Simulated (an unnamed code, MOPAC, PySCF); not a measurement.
Positional isomers: quinoline silyl+mercapto. Isolated molecules, 0 K electronic values unless said otherwise. One relaxed conformer stands for each flexible species; it need not be the lowest. Strings in code marks are SMILES.

Quantity: electronic energy of isomers of C9H9NSSi relative to `[SiH3]c1cc2ccccc2nc1S` (N–C–S–H torsion 0°), in kJ/mol. The restricted reference of `[SiH3]c1c(S)ccc2cccnc12`, `[SiH3]c1c(S)cnc2ccccc12`, `[SiH3]c1cc(S)c2cccnc2c1`, `[SiH3]c1cc(S)cc2ncccc12`, `[SiH3]c1cc2ccccc2nc1S` and `[SiH3]c1cc2ncccc2cc1S` is unstable towards unrestricted orbitals. Semi-empirical values (MOPAC) are differences of heats of formation.

Level 1: BP86/6-31G* // PBE-D3(BJ)/def2-SVP (PySCF)
Level 2: PBE/6-31G* // PBE-D3(BJ)/def2-SVP (PySCF)
Level 3: HF/cc-pVDZ // PBE-D3(BJ)/def2-SVP (unnamed code)
Level 4: PM6 // PBE-D3(BJ)/def2-SVP (MOPAC)

```
species                                           level 1  level 2  level 3  level 4
------------------------------------------------  -------  -------  -------  -------
`[SiH3]c1cc(S)cc2ncccc12` (C–C–S–H torsion 180°)    17.22    17.32    17.76    23.56
`[SiH3]c1cc2ncccc2cc1S` (C–C–S–H torsion 179°)      19.69    19.64    22.81    16.99
`[SiH3]c1cc(S)c2cccnc2c1` (C–C–S–H torsion 0°)      20.01    20.40    21.45    24.53
`[SiH3]c1c(S)cnc2ccccc12` (C–C–S–H torsion 180°)    26.76    26.15    37.52    29.02
`[SiH3]c1c(S)ccc2cccnc12` (C–C–S–H torsion 0°)       8.33     7.56    20.24    22.57
```
